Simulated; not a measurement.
PBE exchange is replaced step by step with exact exchange (0 % is PBE, 25 % PBE0; no dispersion term), basis def2-SVPD. System: [NiMe4]2- (C4H12Ni²⁻). The state is a singlet with charge -2. Geometry: PBE-D4/def2-SVPD, each spin state at its own.

Geometry of the singlet:

| atom | x (Å) | y (Å) | z (Å) |
| --- | --- | --- | --- |
| Ni1 | 0.000 | 0.000 | 0.000 |
| C2 | 1.248 | -1.323 | -0.841 |
| H3 | 1.133 | -2.387 | -0.501 |
| H4 | 2.312 | -1.023 | -0.638 |
| H5 | 1.128 | -1.316 | -1.958 |
| C6 | 0.782 | 1.457 | -1.132 |
| H7 | -0.019 | 1.899 | -1.785 |
| H8 | 1.627 | 1.152 | -1.804 |
| H9 | 1.157 | 2.295 | -0.485 |
| C10 | -1.249 | 1.323 | 0.839 |
| H11 | -1.061 | 1.372 | 1.946 |
| H12 | -2.314 | 0.986 | 0.718 |
| H13 | -1.185 | 2.372 | 0.446 |
| C14 | -0.780 | -1.457 | 1.133 |
| H15 | -1.230 | -2.249 | 0.475 |
| H16 | -1.576 | -1.138 | 1.859 |
| H17 | 0.028 | -1.964 | 1.727 |

A multiply charged anion in the gas phase is held together partly by the finite basis. At PBE with 10 % exact exchange/def2-SVPD, PBE with 15 % exact exchange/def2-SVPD, PBE with 40 % exact exchange/def2-SVPD the highest occupied level of the charge -2 singlet lies above zero (up to 5.27 eV). The electron is either unbound and held by the finite basis, or the level is raised by self-interaction error. At PBE with 10 % exact exchange/def2-SVPD, PBE with 15 % exact exchange/def2-SVPD, PBE with 40 % exact exchange/def2-SVPD the highest occupied level of the charge -2 triplet lies above zero (up to 6.33 eV).

| exact exchange (%) | HOMO (eV) | LUMO (eV) | gap (eV) | triplet − singlet (kJ/mol) |
| --- | --- | --- | --- | --- |
| 10 | 5.27 | 7.57 | 2.30 | 169.1 |
| 15 | 5.02 | 7.70 | 2.69 | 158.9 |
| 40 | 3.30 | 8.35 | 5.05 | 120.1 |

Run times: 6 timed runs behind this (inputs of 17 atoms) needed 2.8 to 26 s of wall time each (median 12 s), on 4 threads of Intel Xeon 6975P-C. Launch command: `dft run in.yaml --threads 4 --pin off --events-out ev --progress --plain --max-ram 8704MiB`. The hosts were shared, so the times are rough. The program was a development build.
